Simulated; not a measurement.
Task: Rn, 86 electrons, occupied as [Xe] 4f14 5d10 6p6 7s2 (not the ground configuration). All-electron calculation, Dirac Kohn-Sham, LDA (Slater exchange, Perdew-Zunger correlation), spin-unpolarised, spherical densities, finite nucleus; Fermi nuclear charge, rms radius 5.6915 fm. Program: a radial shooting solver on a logarithmic mesh with Libxc functionals. Some entries of the table are withheld. Estimate them.

orbital,occ.,eigenvalue (hartree),r(max) (bohr),<r^2> (bohr^2)
1s1/2,2,-3612.171,0.009134,0.0003158
2s1/2,2,-657.5900,0.05370,0.004703
2p1/2,2,-633.2617,0.03890,(1)
2p3/2,4,-532.2904,0.04709,(2)
3s1/2,2,-161.5553,0.1512,0.03043
3p1/2,2,-150.4025,0.1404,0.02750
3p3/2,4,-127.5705,0.1569,0.03374
3d3/2,4,-109.2532,0.1212,0.02554
3d5/2,6,-104.4685,0.1257,0.02722
4s1/2,2,-38.79418,0.3382,0.1439
4p1/2,2,-33.86320,0.3348,0.1447
4p3/2,4,-28.11430,0.3676,0.1745
4d3/2,4,-20.07962,0.3570,0.1778
4d5/2,6,-19.00813,0.3668,0.1878
4f5/2,6,-8.50794,0.3182,0.1937
4f7/2,8,-8.24894,0.3226,0.1992
5s1/2,2,-7.79423,(3),0.6617
5p1/2,2,-5.99769,0.7479,0.7380
5p3/2,4,-4.78380,0.8222,0.8992
5d3/2,4,(4),0.9195,1.261
5d5/2,6,(5),0.9465,1.343
6s1/2,0,-1.13269,1.617,3.594
6p1/2,2,-0.67634,1.809,4.791
6p3/2,4,-0.50855,2.025,6.107
7s1/2,2,-0.12113,4.235,26.87
6d3/2,0,-0.06117,3.163,(6)
6d5/2,0,-0.05342,3.327,(7)

Result: 
(1) 2p1/2 <r^2> (bohr^2): 0.003280
(2) 2p3/2 <r^2> (bohr^2): 0.004454
(3) 5s1/2 r(max) (bohr): 0.7203
(4) 5d3/2 eigenvalue (hartree): -2.19602
(5) 5d5/2 eigenvalue (hartree): -2.03037
(6) 6d3/2 <r^2> (bohr^2): 21.56
(7) 6d5/2 <r^2> (bohr^2): 23.94

Timing: the calculation behind this took 0.16 s of wall time on one thread (processor not recorded).
